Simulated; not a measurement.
Geometry optimisation, DFT PBEsol, scalar-relativistic, plane waves, PAW.

Input file:

```yaml
crystal:
  lattice:
    - [7.67918, 0.0, 0.0]
    - [0.0, 7.67918, 0.0]
    - [0.0, 0.0, 20.219735]
  atoms:
    - { symbol: H, position: [0.40939201, 0.0, 0.04945663] }
    - { symbol: H, position: [0.09060797, 0.0, 0.04945663] }
    - { symbol: H, position: [0.90939198, 0.0, 0.04945663] }
    - { symbol: H, position: [0.59060795, 0.0, 0.04945663] }
    - { symbol: H, position: [0.40939201, 0.49999998, 0.04945663] }
    - { symbol: H, position: [0.09060797, 0.49999998, 0.04945663] }
    - { symbol: H, position: [0.90939198, 0.49999998, 0.04945663] }
    - { symbol: H, position: [0.59060795, 0.49999998, 0.04945663] }
    - { symbol: Si, position: [0.24999999, 0.0, 0.09226135] }
    - { symbol: Si, position: [0.74999997, 0.0, 0.09226135] }
    - { symbol: Si, position: [0.24999999, 0.49999998, 0.09226135] }
    - { symbol: Si, position: [0.74999997, 0.49999998, 0.09226135] }
    - { symbol: Si, position: [0.24999999, 0.24999999, 0.15939873] }
    - { symbol: Si, position: [0.74999997, 0.24999999, 0.15939873] }
    - { symbol: Si, position: [0.24999999, 0.74999997, 0.15939873] }
    - { symbol: Si, position: [0.74999997, 0.74999997, 0.15939873] }
    - { symbol: Si, position: [0.0, 0.24999999, 0.2265361] }
    - { symbol: Si, position: [0.49999998, 0.24999999, 0.2265361] }
    - { symbol: Si, position: [0.0, 0.74999997, 0.2265361] }
    - { symbol: Si, position: [0.49999998, 0.74999997, 0.2265361] }
    - { symbol: Si, position: [0.0, 0.0, 0.29367348] }
    - { symbol: Si, position: [0.49999998, 0.0, 0.29367348] }
    - { symbol: Si, position: [0.0, 0.49999998, 0.29367348] }
    - { symbol: Si, position: [0.49999998, 0.49999998, 0.29367348] }
    - { symbol: Si, position: [0.24999999, 0.09690689, 0.3558652] }
    - { symbol: Si, position: [0.74999997, 0.09690689, 0.3558652] }
    - { symbol: Si, position: [0.24999999, 0.40309309, 0.3558652] }
    - { symbol: Si, position: [0.74999997, 0.40309309, 0.3558652] }
    - { symbol: Cl, position: [0.74999997, -0.00124223, 0.45597707] }
    - { symbol: Cl, position: [0.24999999, 0.5012422, 0.45597707] }
    - { symbol: Cl, position: [0.74999997, 0.5012422, 0.45597707] }
    - { symbol: C, position: [0.0, 0.5012422, 0.48664018], spin: 1.0 }
    - { symbol: F, position: [-0.24999999, 0.74999997, 0.44064551] }
    - { symbol: F, position: [-0.00292058, 0.3380875, 0.51843535] }
    - { symbol: F, position: [0.14273928, 0.58032117, 0.51843535] }
    - { symbol: F, position: [0.0, 0.5012422, 0.56230883] }
magnetization:
  spin_polarized: true
basis:
  ecutwfc: 420.0
kpoints:
  mp_grid: { grid: [2, 2, 1] }
hamiltonian:
  xc: pbesol
  pseudopotentials: { kind: paw, paw: { folder: soft_1 } }
scf:
  occupations: { method: gaussian, width: 0.05 }
  lower_state_search: "off"
relax:
  f_tol: 0.03
  max_steps: 60
  adjacent_minimum: "off"
  constraints: [{ sites: [0, 1, 2, 3, 4, 5, 6, 7, 8, 9, 10, 11] }]
output:
  write_density: true
  write_potential: true
  elf: true
  volumetric_format: npy
```

Launched with:

```bash
$ dft run input.yaml --threads 4 --pin off --max-ram 10240MiB --backend cpu --events-out ev --progress --plain --runs-dir out
```

Question: Where does it end, and by what steps?

Answer: The forces met the threshold. The force dipped under the threshold on the way, but the program's further checks kept it going. Limits of this set-up: coarse k mesh, slab without dipole correction, no dispersion correction for a molecule that may bind weakly, PAW files made for another functional. After 51 steps the energy has fallen by 23.226 eV; Cl29 moved furthest, 3.84 Å. The start is strongly strained (largest force component 17 eV/Å), so its close contacts needn't be bonds. Parted: Si26–Cl29 (2.16 → 4.36 Å), Cl30–C32 (2.02 → 4.04 Å), Cl30–F35 (1.63 → 3.73 Å), Cl31–C32 (2.02 → 3.36 Å). Joined: Si25–Cl29 (4.41 → 2.07 Å), Si26–F33 (3.17 → 1.61 Å).

```tsv
step	energy less start (eV)	largest force component (eV/Å)	accepted
0	0.0000	17.449	yes
2	-11.7792	7.598	yes
4	-16.3603	3.861	yes
6	-17.9188	1.012	yes
8	-18.4691	0.925	yes
10	-19.1757	1.568	yes
12	-19.8706	0.997	yes
14	-20.4774	0.891	yes
16	-20.8781	0.249	yes
18	-21.0128	0.244	yes
20	-21.0545	0.066	yes
22	-21.0645	0.050	yes
24	-21.0671	0.039	yes
26	-21.0694	0.018	yes
28	-21.0751	0.191	yes
30	-21.1031	0.363	yes
32	-21.2008	0.404	yes
34	-21.3347	0.351	yes
36	-21.4493	0.163	yes
38	-21.5320	0.261	yes
40	-21.7819	0.827	yes
42	-22.4365	1.397	yes
44	-22.8436	0.527	yes
46	-23.0962	0.274	yes
48	-23.2078	0.187	yes
50	-23.2249	0.050	yes
51	-23.2258	0.019	yes
```

```xyz
36
Lattice="7.6792 0.0000 0.0000 0.0000 7.6792 0.0000 0.0000 0.0000 20.2197" Properties=species:S:1:pos:R:3
H 3.144 0.000 1.000
H 0.696 0.000 1.000
H 6.983 0.000 1.000
H 4.535 0.000 1.000
H 3.144 3.840 1.000
H 0.696 3.840 1.000
H 6.983 3.840 1.000
H 4.535 3.840 1.000
Si 1.920 0.000 1.865
Si 5.759 0.000 1.865
Si 1.920 3.840 1.865
Si 5.759 3.840 1.865
Si 1.921 1.919 3.156
Si 5.761 1.920 3.154
Si 1.919 5.759 3.255
Si 5.759 5.760 3.257
Si -0.001 1.921 4.467
Si 3.842 1.921 4.468
Si 0.001 5.763 4.647
Si 3.837 5.763 4.648
Si -0.002 0.076 5.920
Si 3.839 0.077 5.921
Si -0.001 3.767 5.914
Si 3.838 3.768 5.915
Si 1.918 0.715 7.111
Si 5.759 0.719 7.113
Si 1.918 3.132 7.110
Si 5.758 3.137 7.109
Cl 1.920 0.047 9.065
Cl 1.927 3.808 9.061
Cl 5.767 3.822 9.061
C -0.645 3.523 12.164
F -1.918 7.861 8.635
F -0.329 2.241 12.206
F 0.404 4.284 12.433
F -1.653 3.795 12.979
```

Run time: 25 min on 4 threads of Arm Neoverse V1, on a shared host, peak memory 3.9 GiB.
